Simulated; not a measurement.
Values are calculated unless marked as measured or tabulated.
Si+, configuration [Ne] 3s1 3p1 4s1 (not the ground configuration).

Code: a radial shooting solver on a logarithmic mesh with Libxc functionals. Model: scalar-relativistic Kohn-Sham, PBE, spin-unpolarised, spherical densities, point nucleus.

Energy parts (eV):
| part | energy |
|---|---|
| total | -7863.392 |
| kinetic | 7883.772 |
| electron-nucleus | -18583.623 |
| Hartree | 3386.344 |
| exchange-correlation | -549.884 |

Orbitals (lengths in bohr, moments of r in powers of bohr; <r^-3> diverges for s and p1/2):
1s: occ. 2; eigenvalue (eV) -1803.056; <r^4> 0.0007205; <1/r> 13.64
2s: occ. 2; eigenvalue (eV) -156.0859; <r^4> 0.2731; <1/r> 2.583
2p: occ. 6; eigenvalue (eV) -112.1727; <r^-3> 48.47; <r^4> 0.2918; <1/r> 2.465
3s: occ. 1; eigenvalue (eV) -23.4537; <r^4> 31.55; <1/r> 0.6953
3p: occ. 1; eigenvalue (eV) -15.5043; <r^-3> 3.796; <r^4> 62.65; <1/r> 0.5904
3d: occ. 0; eigenvalue (eV) -6.2399; <r^-3> 0.1169; <r^4> 389.8; <1/r> 0.3610
4s: occ. 1; eigenvalue (eV) -6.4647; <r^4> 1197; <1/r> 0.2621
4p: occ. 0; eigenvalue (eV) -4.6544; <r^-3> 0.7239; <r^4> 2304; <1/r> 0.2264

The highest occupied level is 4s at -6.465 eV. Summed over all electrons, <r^2> = 42.29 bohr^2, which gives a Langevin (diamagnetic) susceptibility term of -33.5 x 10^-6 cm^3/mol. The density falls to 0.001 e/bohr^3 at r = 4.86 bohr.

The run behind this took 0.09 s on one thread (processor not recorded).
